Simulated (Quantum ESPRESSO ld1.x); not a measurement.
Values are calculated unless marked as measured or tabulated.
Cf IX, 90 electrons, occupied as [Rn] 6d2 7s2 (not the ground configuration). Level of theory: Dirac Kohn-Sham, PBE, spin-unpolarised, spherical densities, point nucleus; open shells fill j = l - 1/2 first (ld1.x of Quantum ESPRESSO 7.5).

Normalised radial functions P(r) = r R(r) (large component), r in bohr:

```
   r/bohr * 7s1/2, o 7p3/2, + 7d3/2 (the largest magnitude, 0.786, reaches the edge; | marks zero, & curves that meet)
  0.00152                             & *
 0.002418                             &  *
 0.003876                             &  *
 0.006164                             +o *
 0.009804                             + &
  0.01559                            *|+ o
    0.025                         *   |+  o
  0.03976                         *   |  +o
  0.06323                            o| *  +
   0.1014                       o     |   +  *
   0.1612                          &  o
   0.2564                     *+      |       o
   0.4078                        o    |   +      *
   0.6538                      o     *|        +
     1.04            *    +           |               o
    1.654                      + o    |                   *
    2.651  o                          |                      *+
    4.217                      o      |  *         +
    6.706                             &+
```

7s1/2: eigenvalue -85.500 eV, 6 radial nodes at r = 0.0136, 0.0570, 0.146, 0.317, 0.647, 1.32 bohr, <r> = 2.15 bohr, 90 % of the charge inside 2.96 bohr. 7p3/2 (empty): eigenvalue -68.253 eV, 5 radial nodes at r = 0.0575, 0.160, 0.358, 0.751, 1.57 bohr, <r> = 2.53 bohr, 90 % of the charge inside 3.48 bohr. 7d3/2 (empty): eigenvalue -53.916 eV, 4 radial nodes at r = 0.138, 0.358, 0.818, 1.81 bohr, <r> = 2.94 bohr, 90 % of the charge inside 4.06 bohr.

Cost: the run behind this took 0.96 s (wall time) on one thread (processor not recorded).
